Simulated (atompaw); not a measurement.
## Building the PAW (atompaw) potential for radium (Ra) (PBEsol, scalar-relativistic).

```
Element                 : Ra (Z = 88)
Generator               : atompaw 4.2.0.5
Type                    : PAW
Functional              : PBEsol
Relativity              : scalar-relativistic
Frozen core             : [Xe] 4f14 5d10
Valence charge          : 10
Reference configuration : 6s2 6p6 6d0 7s1 7p0 (charge +1)
Partial waves           : 6s (bound): rc 2.55 bohr; 7s (bound): rc 2.60 bohr; 6p (bound): rc 3.00 bohr; 7p (bound, empty): rc 3.00 bohr; 6d (bound, empty): rc 3.00 bohr; 6d channel at 2.35 Ry: rc 3.00 bohr
Local potential         : bessel scheme, radius 2.00 bohr
Core correction         : smooth core density matched at 2.40 bohr
Augmentation charge     : gaussian compensation charge, radius 2.15 bohr; PAW radius 3.00 bohr; waves and projectors: custom rrkj gramschmidtortho
```

All-electron outer shells of the reference configuration (PBEsol, scalar-relativistic, ld1.x):

| shell | level (eV) | outermost node (bohr) | outermost maximum (bohr) |
| --- | --- | --- | --- |
| 5d | -74.91 | 0.46 | 0.88 |
| 6s | -40.73 | 0.86 | 1.51 |
| 6p | -22.24 | 0.98 | 1.84 |
| 7s | -7.71 | 1.98 | 3.80 |
| 6d | -6.13 | 1.22 | 2.82 |
| 7p | -4.62 | 2.50 | 5.07 |

Task: Does the generator finish with these settings?

Result: Yes, a potential is produced.

Task: Estimate the cutoffs (Ry, on a coarse ladder) from which the occupation-weighted sum of valence levels, in a spherical-Bessel basis at the reference potential, stays within 10 and 1 mRy of its value at 400 Ry.

Result: 10 Ry and 15 Ry.

Task: Does the potential have ghost states?

Result: No extra level below or beside the all-electron valence levels (s, p, d, f tested). The logarithmic derivative shows an extra or strongly shifted pseudo pole above the reference energy (s near 1.05 Ry).

Task: Is the overlap operator S = 1 + Σ q|β⟩⟨β| positive definite (Bessel basis up to 400 Ry)?

Result: Yes: its lowest eigenvalue is 0.08 (p channel).

Run time: the atompaw run behind this took 13 s of wall time on one thread (processor not recorded).
